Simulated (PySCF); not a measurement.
**Computed properties of C3H4FNSi, SMILES [Si@@H]1(F)N=CC=C1**

C3H4FNSi, SMILES F[Si@H]1C=CC=N1. The structure is a stationary point at ωB97X-D3(BJ)/def2-SVP. The structure was generated by enumeration; whether it is a known compound was not checked. One conformer was computed; it need not be the lowest. All values are computed for the isolated molecule unless a solvent is named; none is compared with measurement here.

**Structure.** All 24 harmonic modes at ωB97X-D3(BJ)/def2-SVP (PySCF) are real, so it is a minimum. With heavy atoms numbered as in [F:1][Si@H:2]1[CH:3]=[CH:4][CH:5]=[N:6]1, the shortest bond between them is C5–N6 at 1.276 Å and the longest Si2–C3 at 1.876 Å.

**Vibrations.** The strongest infrared lines (harmonic, unscaled, degenerate partners summed) lie at 942 cm⁻¹ (217 km/mol, Si 31 %, F 22 %, C 21 %, H 17 %, N 9 %), 2320 cm⁻¹ (122 km/mol, H 97 %), 961 cm⁻¹ (104 km/mol, C 50 %, H 24 %, Si 17 %, F 9 %). The softest mode is at 143 cm⁻¹ and the zero-point energy is 42.0 kcal/mol.

**Electronic structure.** B3LYP/def2-TZVP (PySCF) places the frontier levels at -7.41 and -2.58 eV, a gap of 4.83 eV, and gives a dipole moment of 3.13 D and a mean polarisability of 59.2 bohr³. PBE/def2-TZVP (PySCF) at the same geometry gives -6.20 and -3.34 eV, so its gap is 1.97 eV narrower. An orbital gap is neither the optical nor the fundamental gap.

**Excitations.** TDA-M06-2X/def2-SVPD (PySCF) has S1 at 3.61 eV (344 nm, f = 0.001, dark); the most intense of the 10 singlets computed lies at 5.22 eV (f = 0.06). T1 (TDA) is at 3.17 eV, 0.44 eV under S1. TDA-PBE/def2-SVPD (PySCF) puts S1 at 3.05 eV. At TDA-M06-2X no vertical singlet excitation falls in the visible range (under 3.1 eV), while TDA-PBE's S1 lies just inside it.

**NMR.** GIAO shifts at B3LYP/pcSseg-1 (PySCF) (non-relativistic, atoms alike by connectivity averaged): ¹³C from 148.6 to 186.4 ppm against TMS; ¹H from 5.5 to 8.9 ppm against TMS; ²⁹Si at 3.4 ppm against TMS; ¹⁹F at -200.4 ppm against CFCl3.

**Solvation.** SMD-B3LYP/def2-SVP (PySCF) gives -2.4 kcal/mol in water, -2.9 kcal/mol in toluene, -4.3 kcal/mol in chloroform (1 M in both phases, gas-phase geometry); of these solvents chloroform holds the molecule best.
